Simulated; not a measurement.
Input: A basis named .json is the Basis Set Exchange file of that set.

Input:
```yaml
crystal:
  periodic: [false, false, false]
  atoms:
    - {symbol: Se, position_ang: [-0.00000000, -0.00000000, -0.04214025]}
    - {symbol: H, position_ang: [0.00000000, 0.00000000, 1.43276842]}
basis:
  gaussian:
    orbitals: cc-pVTZ
    fitting: {mean_field: def2-universal-jkfit, correlation: cc-pVTZ-RIFIT.json}
magnetization: {spin_polarized: true, initial_magnetization: 1}
correlation: {method: mp2, electrons: outside_noble_gas}
```

**Question.** Predict the final energy.

**Answer.** -2400.58697 Eh (RI-MP2/cc-pVTZ). The basis has 57 functions. The reference is the unrestricted doublet, and 14 core orbitals (Se 1s to 3d, the filled 3d shell included) are left uncorrelated.
